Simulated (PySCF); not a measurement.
Electron correlation in Rn+ (radon, charge +1)

[Xe] 4f14 5d10 6s1 6p6, 2S determinant (an excited configuration). Calculation: PySCF 2.14, in x2c-TZVPPall; scalar relativity by spin-free X2C-1e. Frozen: [Kr] 4d10 4f14; 25 electrons correlated.

| level | correlation energy (mhartree) |
| --- | --- |
| CCSD | -686.24 |
| (T) | -58.23 |
| CCSD(T) | -744.47 |

Diagnostics: T1 = 0.011, D1 = 0.0394, largest double amplitude 0.256.

**Question.** Is a single reference adequate?

**Answer.** Not fully. A double-excitation amplitude exceeds 0.15, a sign of near-degeneracy.

This basis was not built for core-valence correlation, so the inner-shell part is incomplete.
